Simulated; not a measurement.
Total energies of `C[CH2][Al]([OH])[O]C`.

Cartesian coordinates in Å:
```
C 1.942 0.240 -0.032
C 1.084 0.039 1.215
Al -0.835 -0.178 0.949
O -1.804 -0.408 2.322
O -1.619 -0.157 -0.543
C -1.345 -0.014 -1.900
H 3.002 0.355 0.215
H 1.646 1.132 -0.591
H 1.865 -0.606 -0.720
H 1.431 -0.835 1.779
H 1.218 0.880 1.908
H -2.751 -0.521 2.260
H -1.681 -0.900 -2.451
H -1.878 0.852 -2.307
H -0.276 0.123 -2.105
```

Total charge 0; spin multiplicity 1. The geometry is a stationary point of PBE0-D4/def2-TZVP. It is one conformer, not always the lowest. Basis def2-TZVPP.

RPA on PBE orbitals: Hartree–Fock energy of these orbitals -510.65598 Eh, correlation -1.75920 Eh (frozen core).

```json
{"functional": "LDA (SPW92)", "energy without D4 (Eh)": "-509.57378", "D4 term (kJ/mol)": "–"}
{"functional": "PBE", "energy without D4 (Eh)": "-512.37143", "D4 term (kJ/mol)": "-26.8"}
{"functional": "BLYP", "energy without D4 (Eh)": "-512.75182", "D4 term (kJ/mol)": "-57.7"}
{"functional": "r2SCAN", "energy without D4 (Eh)": "-512.66760", "D4 term (kJ/mol)": "-7.2"}
{"functional": "PBE0", "energy without D4 (Eh)": "-512.41700", "D4 term (kJ/mol)": "-22.9"}
{"functional": "HSE06 (plane-wave form)", "energy without D4 (Eh)": "-512.39653", "D4 term (kJ/mol)": "-21.3"}
{"functional": "BHLYP", "energy without D4 (Eh)": "-512.69733", "D4 term (kJ/mol)": "-32.1"}
{"functional": "CAM-B3LYP", "energy without D4 (Eh)": "-512.73599", "D4 term (kJ/mol)": "-23.2"}
{"functional": "ωB97M-V", "energy without D4 (Eh)": "-512.71211", "D4 term (kJ/mol)": "–"}
{"functional": "B2PLYP", "energy without D4 (Eh)": "-512.51884", "D4 term (kJ/mol)": "–"}
```

**Question.** Give the same for revPBE, B97M-V, B3LYP, r2SCANh, r2SCAN0, LC-ωPBE, ωB97X-V, PBE-QIDH. (Best estimate.)

**Answer.** The program gave:
```
functional  energy without D4 (Eh)  D4 term (kJ/mol)
    revPBE              -512.69561             -81.2
    B97M-V              -512.74055                 –
     B3LYP              -512.87816             -42.5
   r2SCANh              -512.65244              -7.6
   r2SCAN0              -512.63100              -8.3
   LC-ωPBE              -512.60226                 –
   ωB97X-V              -512.71856                 –
  PBE-QIDH              -512.29728                 –
```

B3LYP takes the VWN-RPA correlation (the form of Gaussian; ORCA's B3LYP/G). HSE06 is the plane-wave form, built on full-range PBE exchange. The double hybrids freeze the cores in their second-order part.

LC-ωPBE has ω = 0.4 bohr⁻¹.

Wall times of runs on this molecule (15 atoms): PBE0-D4/def2-TZVPP single point, 4.1 s; LC-wPBE/def2-TZVPP single point, 4.5 s; wB97X-V/def2-TZVPP single point, 7 s; wB97M-V/def2-TZVPP single point, 13 s; PBE0-D4/def2-TZVP relaxation, 36 s; PBE0-D4/def2-TZVP vibrational analysis, 2.3 min. They ran on one NVIDIA H100 GPU, with 2 threads of AMD EPYC 7R13. The hosts and some GPUs were shared, so the times are rough. The program was a development build.
